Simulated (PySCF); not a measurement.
Diatomic cations of Br with the halogens

PBE0 with double-zeta basis sets in PySCF, for the lowest determinant that a PBE0 search found; no spin–orbit coupling. De refers to high-spin ground-configuration atoms (the charge goes to the atom of lower measured ionisation energy or higher electron affinity, which is not always the lowest computed limit). A positive dipole points towards Br; it is taken about the centre of mass and depends on that origin.

```
 M                       basis  charged atom  state (unpaired electrons)  Re (Å)  ωe (cm⁻¹)  De (eV)  μ (D)
 F  aug-cc-pVDZ-PP/aug-cc-pVDZ           Br+               doublet (π ↑)   1.702        802     2.55   1.54
Cl      cc-pVDZ-PP/cc-pV(D+d)Z           Br+               doublet (π ↑)   2.056        516     3.08  -0.42
 I                    def2-SVP            I+               doublet (π ↑)   2.404        309     2.63  -0.79
At                    def2-SVP           At+               doublet (π ↑)   2.508        271      n/a  -0.57
```

The shortest bond is that of BrF⁺ (1.702 Å), the longest that of AtBr⁺ (2.508 Å).

The rows differ in basis set, which adds steps of its own.

Down a group the atoms grow and get heavier, so bonds lengthen and wavenumbers fall; this series shows no clear exception.

Spin–orbit coupling is left out, which matters for elements this heavy, above all for dissociation energies. For an ion De counts to the pair picked by the measured ionisation energies or electron affinities, which need not be the lowest pair at this level. States were picked by a PBE0 search and need not be the measured ground states.
